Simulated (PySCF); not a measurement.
**Structure from NMR data**

An unknown has the formula C7H13FOSi. Its calculated NMR data are:

1H NMR (400 MHz, computed): δ 2.62 (s, 3H), 2.02 (m, 2H), 1.73 (m, 1H), 1.41 (m, 2H), 1.37 (m, 2H), 0.96 (t, 3H).

13C{1H} NMR (computed): δ 243.5 (C), 42.2 (CH3), 38.4 (CH2), 32.3 (CH2), 30.5 (CH), 14.5 (CH3).

Computed data (PySCF 2.14): coordinates at the GFN2-xTB level, shieldings: GIAO PBE0/pcSseg-1. No solvent model, non-relativistic Hamiltonian, averaged over atoms made equivalent by symmetry, fast rotation or ring inversion, single conformer.

Shifts are taken against calculated references (same method and geometry level): 1H and 13C against TMS.

Problem. Which of these isomers gave the spectra?
A. C/C(=C(\[SiH3])C(=O)F)C(C)C
B. CC(C)[C@@H]1C[C@]1([SiH3])C(=O)F
C. CC[C@H]1C[Si@](F)(C(C)=O)C1
D. C=CC(=O)[Si@@H](F)C(C)(C)C

Solution. C. 

- Rings plus π bonds: 2 (1 ring in the answer).
- 6 carbon signals for 7 carbons: some carbons are equivalent by symmetry or fast rotation.
- Carbon types of the structure: 1 × C, 1 × CH, 3 × CH2, 2 × CH3, which accounts for all hydrogens.
- δC 243.5: carbonyl carbon.
- δC 42.2: methyl carbon α to a carbonyl; α to the electron-withdrawing carbonyl group.
- δC 14.5: methyl carbon; a saturated carbon with 1 carbon neighbour and no heteroatom attached.
- δH 1.41: hydrogen on an sp3 CH2; far from electronegative atoms and π systems.
- δH 0.96: hydrogen on a methyl carbon; far from electronegative atoms and π systems.

The others: C/C(=C(\[SiH3])C(=O)F)C(C)C would give 4 signals for carbon-bound and other non-exchanging H, not 6; CC(C)[C@@H]1C[C@]1([SiH3])C(=O)F would give 7 carbon signals, not 6; C=CC(=O)[Si@@H](F)C(C)(C)C would give 5 carbon signals, not 6.

Splittings by 19F in the carbon and heteronuclear signals aren't shown, as no couplings were computed. Shifts are as computed. Against solution values, carbons near 30 ppm lie about +3 ppm off and those near 130 ppm about +5 ppm. Of 1309 compounds with measured shifts, 239 miss one by over three times the rms of a fit or turn the order of signals round; such compounds aren't used in these exercises. Multiplicities follow the n + 1 count of equivalent neighbours, as no J values were calculated; m marks all less simple cases, F and P coupling included.

Cost: 4 timed runs behind this (PBE0/pcSseg-1 NMR shielding; inputs of 23 atoms) needed 61 s to 3.5 min of wall time each, on one thread of Arm Neoverse V1 or Arm Neoverse V2 (where recorded). Some hosts were shared, so the times are rough.
